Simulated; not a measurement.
C₂H₄BNO (`BC(=O)N=C`), 9 atoms. Total charge 0; spin multiplicity 1. All runs use 2 threads of an Arm Neoverse V2 on a shared host. Correlated methods freeze the cores.

Give the basis size and wall time and peak host memory of each of these runs. direct RPA on PBE orbitals/def2-TZVPP energy; RKS ωB97M-V/def2-SVP energy; RKS CAM-B3LYP-D4/def2-TZVPP energy; RKS PBE0-D4/def2-SVP energy; RKS B3LYP-D4/def2-TZVPP energy and forces; RHF-CCSD(T)/def2-SVP energy; RKS B2PLYP (frozen core)/def2-TZVPP energy; RKS PBE0-D4/def2-TZVP frequencies; RKS PBE0-D4/def2-TZVP relaxation (14 steps); RKS PBE0-D4/def2-QZVPP energy; RKS ωB97M-V/def2-QZVPP energy; RHF-MP2/def2-QZVPP energy. (An estimate is asked.)

Computed: Other jobs shared the machine, so times are rough.

| level | job | functions | wall time | peak host memory (GiB) |
| --- | --- | --- | --- | --- |
| RKS PBE0-D4/def2-SVP | energy | 90 | 1 s | 0.15 |
| RKS CAM-B3LYP-D4/def2-TZVPP | energy | 211 | 3 s | 0.41 |
| RHF-CCSD(T)/def2-SVP | energy | 90 | 4.1 s | 0.34 |
| RKS ωB97M-V/def2-SVP | energy | 90 | 4.1 s | 0.22 |
| RKS B3LYP-D4/def2-TZVPP | energy and forces | 211 | 4.1 s | 0.43 |
| direct RPA on PBE orbitals/def2-TZVPP | energy | 211 | 4.7 s | 0.41 |
| RKS B2PLYP (frozen core)/def2-TZVPP | energy | 211 | 5 s | 0.44 |
| RKS PBE0-D4/def2-QZVPP | energy | 405 | 6.5 s | 0.98 |
| RKS ωB97M-V/def2-QZVPP | energy | 405 | 16 s | 1.1 |
| RHF-MP2/def2-QZVPP | energy | 405 | 18 s | 1.9 |
| RKS PBE0-D4/def2-TZVP | relaxation (14 steps) | 179 | 45 s | 0.38 |
| RKS PBE0-D4/def2-TZVP | frequencies | 179 | 110 s | 0.37 |

B3LYP here is the variant with VWN-RPA as its local correlation; programs differ in this.
